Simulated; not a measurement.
The numbers below are computed, except where a source is named.
Species: the neptunium ion Np2+. Configuration: [Rn] 5f5 (the NIST ground configuration). Code: a radial shooting solver on a logarithmic mesh with Libxc functionals. Model: scalar-relativistic Kohn-Sham, LDA (Slater exchange, Perdew-Wang correlation), spin-polarised, spherical densities, point nucleus; open shells are filled with parallel spins first (spin-orbit coupling, left out, can overturn this in heavy ions).

Unscreened Slater integrals over Kohn-Sham orbitals (cm^-1). They are taken over the spin-up orbitals. Empty in this configuration: 7s.

\begin{tabular}{lr}
integral & value \\ \hline
F0(5f,5f) & 140290 \\
F2(5f,5f) & 68017 \\
F4(5f,5f) & 43753 \\
F6(5f,5f) & 31877 \\
F0(5f,6p) & 120230 \\
F2(5f,6p) & 55479 \\
G2(5f,6p) & 40551 \\
G4(5f,6p) & 29197 \\
F0(5f,6s) & 137250 \\
G3(5f,6s) & 45765 \\
F0(5f,5d) & 170230 \\
F2(5f,5d) & 76985 \\
F4(5f,5d) & 48579 \\
G1(5f,5d) & 88899 \\
G3(5f,5d) & 54592 \\
G5(5f,5d) & 38826 \\
F0(5f,7s) & 70702 \\
G3(5f,7s) & 6049.0 \\
F0(6p,6p) & 110340 \\
F2(6p,6p) & 60268 \\
F0(6p,6s) & 120820 \\
G1(6p,6s) & 74802 \\
F0(6p,5d) & 134990 \\
F2(6p,5d) & 44453 \\
G1(6p,5d) & 13166 \\
G3(6p,5d) & 12504 \\
F0(6p,7s) & 68779 \\
G1(6p,7s) & 7875.1 \\
F0(6s,6s) & 136570 \\
F0(6s,5d) & 160910 \\
G2(6s,5d) & 28159 \\
F0(6s,7s) & 70709 \\
G0(6s,7s) & 3310.7 \\
F0(5d,5d) & 227920 \\
F2(5d,5d) & 120670 \\
F4(5d,5d) & 82138 \\
F0(5d,7s) & 73896 \\
G2(5d,7s) & 2943.8 \\
F0(7s,7s) & 57093 \\
\end{tabular}

Derived for the open shells (J is the average intra-shell exchange parameter used in DFT+U). 5f: F4/F2 = 0.643, F6/F2 = 0.469, J = (286 F2 + 195 F4 + 250 F6)/6435 = 5587 cm^-1.

Time and hardware: the run behind this took 0.65 s of wall time on one thread of Intel Xeon Platinum 8259CL. The host was shared with other jobs.
